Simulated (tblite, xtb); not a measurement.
C4H12Al2Br2, singlet, geometry from GFN2-xTB (such geometries of metal compounds can be far from the true shape). Base run: GFN1-xTB in xtb 6.7.1.

xtb was given this input:
```
$ xtb mol.xyz --gfn 1 --json

# file mol.xyz
20

Al     1.73822706    -0.03119303    -0.00916176
Al    -1.73928670     0.03125345     0.01582150
Br     0.03181341     1.79302517    -0.00486025
C      2.37860907    -0.04005405     1.86693358
H      2.96615857    -0.93392873     2.10602438
H      1.56381633    -0.00661354     2.60489542
H      3.02531092     0.81564970     2.09249500
C      2.37205099    -0.04734998    -1.88715882
H      2.95717770    -0.94354009    -2.12376564
H      3.01913114     0.80609106    -2.11968892
H      1.55429327    -0.01658437    -2.62191735
Br    -0.03215071    -1.79288921    -0.00504501
C     -2.35049493     0.03627988     1.90171387
H     -2.97321386    -0.83321561     2.14193720
H     -2.95442259     0.91741663     2.14677578
H     -1.52283882     0.02519247     2.62598453
C     -2.39800678     0.05055823    -1.85363525
H     -3.06046172    -0.79360274    -2.07622148
H     -1.58981362     0.00602273    -2.59827157
H     -2.97250685     0.95496401    -2.08526019
```

Programs used: tblite, xtb; a row that names a program was run with it.

The base run was repeated with changes; each row names its change, and settings that it needs were set with it.

```tsv
change	ΔE vs base (kcal/mol)	HOMO-LUMO gap (eV)	dipole (D)	SCF cycles
base	0.000	4.89	0.02	10
acc = 0.1	0.000	4.89	0.02	11
file = coord	0.000	4.89	0.02	10
etemp = 1000	0.000	4.89	0.02	10
program = tblite; method = gfn1	-0.006	-	-	-
etemp = 5000	-0.275	4.89	0.02	10
```
